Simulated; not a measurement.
Ionisation ladder of neptunium, from Np XLV to Np LXVI. Each ion is in the ground configuration listed by NIST, and IE = E(next ion) - E(this ion). Method: non-relativistic Kohn-Sham, LDA (Slater exchange, Perdew-Wang correlation), spin-unpolarised, spherical densities, point nucleus; relativity is left out, which matters for an element this heavy; computed with a radial shooting solver on a logarithmic mesh with Libxc functionals.

\begin{tabular}{lrrrrrrrr}
species & configuration & E (hartree) & IE, Delta-SCF (eV) & -e(HOMO) (eV) & HOMO & IE, NIST (eV) & kind & error (eV) \\ \hline
Np XLV & [Kr] 4d10 4f3 & -25125.4162 & 2169.6 & 2131.4 & 4f & 2140 & theory & +29.6 \\
Np XLVI & [Kr] 4d10 4f2 & -25045.6832 & 2246.8 & 2208.0 & 4f & 2230 & theory & +16.8 \\
Np XLVII & [Kr] 4d10 4f1 & -24963.1158 & 2324.9 & 2285.7 & 4f & 2310 & theory & +14.9 \\
Np XLVIII & [Kr] 4d10 & -24877.6781 & 2688.7 & 2652.7 & 4d & 2675 & theory & +13.7 \\
Np XLIX & [Kr] 4d9 & -24778.8714 & 2761.0 & 2724.7 & 4d & 2745 & theory & +16.0 \\
Np L & [Kr] 4d8 & -24677.4084 & 2833.8 & 2797.3 & 4d & 2817 & theory & +16.8 \\
Np LI & [Kr] 4d7 & -24573.2683 & 2907.2 & 2870.4 & 4d & 2894 & theory & +13.2 \\
Np LII & [Kr] 4d6 & -24466.4307 & 2981.2 & 2944.1 & 4d & 2969 & theory & +12.2 \\
Np LIII & [Kr] 4d5 & -24356.8755 & 3055.6 & 3018.3 & 4d & 3041 & theory & +14.6 \\
Np LIV & [Kr] 4d4 & -24244.5826 & 3130.7 & 3093.1 & 4d & 3181 & theory & -50.3 \\
Np LV & [Kr] 4d3 & -24129.5326 & 3206.2 & 3168.4 & 4d & 3255 & theory & -48.8 \\
Np LVI & [Kr] 4d2 & -24011.7063 & 3282.3 & 3244.2 & 4d & 3338 & theory & -55.7 \\
Np LVII & [Kr] 4d1 & -23891.0847 & 3358.8 & 3320.5 & 4d & 3413 & theory & -54.2 \\
Np LVIII & [Kr] & -23767.6499 & 3646.0 & 3609.2 & 4p & 3718 & theory & -72.0 \\
Np LIX & [Ar] 3d10 4s2 4p5 & -23633.6637 & 3719.7 & 3682.8 & 4p & 3792 & theory & -72.3 \\
Np LX & [Ar] 3d10 4s2 4p4 & -23496.9685 & 3793.6 & 3756.6 & 4p & 3872 & theory & -78.4 \\
Np LXI & [Ar] 3d10 4s2 4p3 & -23357.5562 & 3867.7 & 3830.6 & 4p & 3947 & theory & -79.3 \\
Np LXII & [Ar] 3d10 4s2 4p2 & -23215.4209 & 3941.9 & 3904.8 & 4p & 4353 & theory & -411.1 \\
Np LXIII & [Ar] 3d10 4s2 4p1 & -23070.5602 & 4015.9 & 3978.9 & 4p & 4441 & theory & -425.1 \\
Np LXIV & [Ar] 3d10 4s2 & -22922.9780 & 4204.6 & 4168.8 & 4s & 4658 & theory & -453.4 \\
Np LXV & [Ar] 3d10 4s1 & -22768.4613 & 4274.5 & 4240.2 & 4s & 4744 & theory & -469.5 \\
Np LXVI & [Ar] 3d10 & -22611.3756 & 7634.6 & 7549.0 & 3d & 7610 & theory & +24.6 \\
\end{tabular}

Reference values: NIST Atomic Spectra Database (exp. = measured, semi-emp. = semi-empirical, theory = theoretical value adopted there). The ionisation energy per charge of the ion left behind rises most, in proportion, at Np LXVI ([Ar] 3d10), from 65.762 to 115.68 eV. Relativity is left out here, which matters for elements this heavy. Spin polarisation and multiplet splitting are left out, so open shells lie too high by an amount that depends on their filling.

Beside tabulated values, note that spin-unpolarised runs miss the spin-polarisation part of the exchange energy of open shells.

Timing: 23 timed runs behind this took 0.05 to 0.07 s of wall time each (median 0.06 s), on one thread (processor not recorded).
